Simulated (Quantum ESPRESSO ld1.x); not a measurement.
Species: Np2+. Configuration: [Rn] 5f5.

All-electron calculation, scalar-relativistic Kohn-Sham, LDA (Slater exchange, Perdew-Zunger correlation), spin-unpolarised, spherical densities, point nucleus. Program: ld1.x of Quantum ESPRESSO 7.5.

Energy parts (hartree):
total: -28752.426
kinetic: 34012.133
electron-nucleus: -72948.969
Hartree: 10651.368
exchange-correlation: -466.957

Orbitals (lengths in bohr, moments of r in powers of bohr):
| orbital | occ. | eigenvalue (hartree) | <r^2> | <1/r> | <r^4> |
|---|---|---|---|---|---|
| 1s | 2 | -4378.73 | 0.0002535 | 125.4 | 1.844e-07 |
| 2s | 2 | -822.446 | 0.003784 | 29.55 | 0.00002514 |
| 2p | 6 | -680.476 | 0.003407 | 24.48 | 0.00002318 |
| 3s | 2 | -208.651 | 0.02425 | 10.87 | 0.0008871 |
| 3p | 6 | -169.376 | 0.02613 | 9.454 | 0.001068 |
| 3d | 10 | -135.961 | 0.02177 | 8.763 | 0.0008253 |
| 4s | 2 | -53.7591 | 0.1117 | 4.749 | 0.01785 |
| 4p | 6 | -40.9421 | 0.1310 | 4.161 | 0.02498 |
| 4d | 10 | -28.2775 | 0.1427 | 3.759 | 0.03128 |
| 4f | 14 | -14.9138 | 0.1412 | 3.418 | 0.03541 |
| 5s | 2 | -12.3066 | 0.4756 | 2.153 | 0.3171 |
| 5p | 6 | -8.31157 | 0.6079 | 1.851 | 0.5281 |
| 5d | 10 | -4.18012 | 0.8486 | 1.534 | 1.092 |
| 5f | 5 | -0.53481 | 2.645 | 0.9317 | 16.14 |
| 6s | 2 | -2.22743 | 2.341 | 0.9107 | 7.892 |
| 6p | 6 | -1.29235 | 3.641 | 0.7164 | 19.79 |

The highest occupied level is 5f at -14.553 eV. The density falls to 0.001 e/bohr^3 at r = 3.79 bohr. For comparison, the ionisation energy in NIST's Atomic Spectra Database is 19.7 eV (semi-empirical). In exact Kohn-Sham theory the highest level is minus the ionisation energy, but local and semilocal functionals leave it too shallow, through self-interaction and a potential that decays too fast; potentials with the right tail come closer. Summed over all electrons, <r^2> = 57.70 bohr^2, which gives a Langevin (diamagnetic) susceptibility term of -45.7 x 10^-6 cm^3/mol.

Beside tabulated values, note that spin-unpolarised runs miss the spin-polarisation part of the exchange energy of open shells, and scalar-relativistic runs lack spin-orbit coupling.

Timing: the run behind this took 1.5 s on one thread (processor not recorded).
